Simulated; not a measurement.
Reactions of H₄N₂O₂W (`[NH2][W]([NH2])(=[O])=[O]`).

Calculated with an electronic-structure code (gas phase, PBE0-D4/def2-TZVP geometries, no zero-point term in ΔE). CCSD(T)/CBS is the MP2 limit (def2-TZVPP, def2-QZVPP) plus CCSD(T) − MP2 in def2-TZVPP, frozen cores. This one scheme is used for every species. Functionals use def2-TZVPP. Elements past krypton have def2 core potentials. For W outer-core shells are correlated without core-valence functions, which leaves a few kJ/mol of doubt a bond. One conformer a species, not always the lowest.

| reaction | LDA (SPW92) (kcal/mol) | CCSD(T)/CBS(def2) (kcal/mol) |
| --- | --- | --- |
| `[NH2][W]([NH2])(=[O])=[O]` → `[NH]=[W](=[NH])([OH])[OH]` | 27.4 | 25.5 |
| `[NH2][W]([NH2])(=[O])=[O]` + CH₄ → `[CH3][W]([NH2])(=[O])=[O]` + NH₃ | 19.2 | 17.5 |
| `[NH2][W]([NH2])(=[O])=[O]` + H–F → `[NH2][W](=[O])(=[O])[F]` + NH₃ | -13.4 | -12.5 |
| `[NH2][W]([NH2])(=[O])=[O]` + HCl → `[NH2][W](=[O])(=[O])[Cl]` + NH₃ | -13.4 | -15.0 |

Largest T1 diagnostic: 0.022, for `[CH3][W]([NH2])(=[O])=[O]`.

Wall-clock times of runs on species here: PBE0-D4/def2-TZVP vibrational analysis (9 runs), 1.2 s to 1.9 min each. They ran on 2 to 4 threads of various AMD EPYC, Arm Neoverse and Intel Xeon processors (where recorded). Some shared hosts; development build.
